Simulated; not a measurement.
Final energies of cyclopentasilane in kcal/mol relative to the state "singlet", each level at its own relaxed geometry (unnamed code in def2-TZVP; open shells unrestricted; singlets unrestricted at PBE, unrestricted at r2SCAN, unrestricted at B3LYP (VWN5), unrestricted at PBE0). Multiplicity 5 is not shown (unconverged, doubtful, dissociated or too high). These are local relaxations, not a global search.

The multiplicity alone is fixed; the levels may sit in different spatial states of the open shells.

The structure taken as zero, at PBE0/def2-TZVP:

```xyz
15

Si     0.6736     1.0419     1.5138
Si     1.8963    -0.4605     0.1895
Si     0.2698    -1.6655    -1.0196
Si    -1.7478    -0.4773    -0.7474
Si    -1.1021     1.6149     0.0954
H      0.1276     0.3224     2.7002
H      1.4751     2.2032     1.9884
H      2.7958    -1.3461     0.9790
H      2.7286     0.3189    -0.7707
H      0.1323    -3.0525    -0.4944
H      0.6488    -1.7472    -2.4578
H     -2.5766    -1.1684     0.2810
H     -2.5376    -0.3911    -2.0067
H     -0.5767     2.4554    -1.0186
H     -2.2071     2.3519     0.7680
```
Charge 0, spin multiplicity 1.

Some of these ends are very flat (a mode under 20 cm⁻¹), so their symmetry is not resolved and earns no star.

| state | ends at PBE0 as | PBE | r2SCAN | B3LYP (VWN5) | PBE0 |
|---|---|---|---|---|---|
| singlet | bonds of the start (C2) | 0.0 | 0.0 | 0.0 | 0.0 |
| triplet | [SiH2][SiH2][SiH2][SiH2][SiH2] (C1) | 67.4 | 65.1 | 65.1 | ? |

Problem. Estimate the withheld PBE0 energies.

Solution. 
- triplet, PBE0: 68.1
